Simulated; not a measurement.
Correlation energies of `C[N][SiH2]F` radical by basis set

Z-matrix (Å, degrees):
```
C
N 1 1.419
H 1 1.094 2 111.4
H 1 1.100 2 114.9 3 125.1
H 1 1.103 2 108.3 3 -116.8
Si 2 1.722 1 123.4 3 -161.5
F 6 1.592 2 108.6 1 178.1
H 6 1.486 2 110.7 1 60.3
H 6 1.486 2 110.4 1 -64.3
```

Total charge 0; spin multiplicity 2. Geometry: relaxed with PBE0-D4/def2-TZVP. It is one conformer, not always the lowest. Frozen core, unrestricted reference, the Gaussian-basis code of the program. CBS rows extrapolate triple and quadruple zeta; past MP2 they add the triple-zeta difference.

```json
{"basis": "def2-SVP", "HF (Eh)": "-483.38136", "MP2 corr.": "-0.55500"}
{"basis": "def2-TZVPP", "HF (Eh)": "-483.73454", "MP2 corr.": "-0.71356"}
{"basis": "def2-QZVPP", "HF (Eh)": "-483.75371", "MP2 corr.": "-0.77205"}
```

Question: Estimate the CCSD correlation energy and the (T) correction in each basis where they were run (hartree).

Answer: 
| basis | CCSD corr. | (T) |
| --- | --- | --- |
| def2-SVP | -0.60177 | -0.01306 |
| def2-TZVPP | -0.75471 | -0.02482 |
| CBS(def2) | -0.85652 | as TZ |

Wall times of runs on this molecule (9 atoms): PBE0-D4/def2-SVP single point, 1.3 s; PBE0-D4/def2-QZVPP single point, 11 s; MP2/def2-QZVPP single point, 19 s; PBE0-D4/def2-TZVP vibrational analysis, 72 s. They ran on 4 threads of Arm Neoverse V2. The hosts were shared, so the times are rough. The program was a development build.
